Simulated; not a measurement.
Ge₂H₆O₂, SMILES `[OH][GeH2][GeH2][OH]`. Charge 0, multiplicity 1.

```xyz
10

O    -1.4850   -1.8417   -0.7455
Ge   -0.1568   -1.2003    0.2695
Ge    0.4725    1.0324   -0.4989
O     1.5248    1.8205    0.7166
H    -2.3037   -1.3545   -0.6309
H     0.9650   -2.2343    0.1054
H    -0.6163   -1.1483    1.7461
H     1.3293    1.0140   -1.7718
H    -0.7909    1.8968   -0.7241
H     1.0609    2.0154    1.5337
```

(1) List the harmonic frequencies (cm⁻¹, unscaled) at PBE0-D4/def2-TZVP. (Estimate.)

(2) Is this a minimum?

(3) Give the ideal-gas thermochemistry at 298.15 K and 1 bar (rigid rotor, harmonic oscillator; point group C2, symmetry number 2).

(4) And at 400, 500, 600, 800 and 1000 K?

Answers

(1) The program gave: 36, 88, 161, 177, 189, 276, 329, 488, 642, 668, 678, 693, 736, 787, 850, 873, 937, 946, 2098, 2105, 2166, 2174, 3897, 3898.

(2) Yes, all 24 modes are real.

(3) Zero-point energy 154.9 kJ/mol; H(298) − E = 178.9 kJ/mol; entropy 377.7 J/(mol·K), of which translation 173.8, rotation 110.7, vibration 93.2; G(298) − E = 66.3 kJ/mol. Modes under 100 cm⁻¹ are hindered rotations or soft bends, so the harmonic entropy is rough.

(4) 
```tsv
T (K)	H − E (kJ/mol)	S (J/mol/K)	G − E (kJ/mol)
400	192.4	416.5	25.8
500	207.3	449.5	-17.5
600	223.3	478.8	-64.0
800	258.1	528.7	-164.9
1000	295.4	570.3	-274.9
```

Wall times of runs on this molecule (10 atoms): PBE0-D4/def2-TZVP relaxation, 39 s; PBE0-D4/def2-TZVP vibrational analysis, 2.1 min. They ran on 4 threads of AMD EPYC 7B13. The hosts were shared, so the times are rough. The program was a development build.
